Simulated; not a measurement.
Species: Pm I. Configuration: [Kr] 4d10 4f5 5s2 5p5.75 6s2 5d0.25 (fractional occupations, a model configuration).

All-electron calculation, Dirac Kohn-Sham, PBE, spin-unpolarised, spherical densities, finite nucleus; open shells fill j = l - 1/2 first; Fermi nuclear charge, rms radius 4.962 fm. Program: a radial shooting solver on a logarithmic mesh with Libxc functionals.

Energy parts (eV):
part                      energy
total                 -272832.20
kinetic                294989.03
electron-nucleus      -667503.35
Hartree                105931.12
exchange-correlation    -6249.00

Orbitals (lengths in bohr, moments of r in powers of bohr; <r^-3> diverges for s and p1/2; r(90%) holds 90 % of the orbital's charge):
orbital  occ.  eigenvalue (eV)  r(90%)  <r^-3>   <1/r>
1s1/2       2        -44974.91  0.0419       -   67.42
2s1/2       2        -7309.363   0.153       -   15.99
2p1/2       2        -6922.150   0.136       -   15.97
2p3/2       4        -6361.919   0.144    8410   14.30
3s1/2       2        -1594.072   0.382       -   5.804
3p1/2       2        -1427.992   0.375       -   5.718
3p3/2       4        -1315.340   0.393    1742   5.297
3d3/2       4        -1026.627   0.366   289.4   5.169
3d5/2       6        -1002.213   0.371   260.3   5.063
4s1/2       2        -317.2681   0.852       -   2.414
4p1/2       2        -254.0797   0.885       -   2.308
4p3/2       4        -229.5134   0.927   380.8   2.167
4d3/2       4        -125.5902    1.03   52.95   1.946
4d5/2       6        -121.2258    1.04   47.05   1.911
5s1/2       2         -42.3158    2.08       -  0.9232
5p1/2       2         -25.4309    2.38       -  0.8094
5p3/2    3.75         -22.1454    2.53   50.20  0.7589
6s1/2       2          -3.6528    6.37       -  0.2902
4f5/2       5          -2.8607    1.86   5.602   1.311
4f7/2       0          -2.3917    1.90   5.392   1.292
5d3/2    0.25          -2.1483    5.21   2.341  0.4273
5d5/2       0          -1.9635    5.41   1.988  0.4131

The highest occupied level is 5d3/2 at -2.148 eV. The configuration is held as typed, so some empty levels lie below it. The density falls to 0.001 e/bohr^3 at r = 5.34 bohr.

Time and hardware: the run behind this needed 0.1 s of wall time on one thread (processor not recorded).
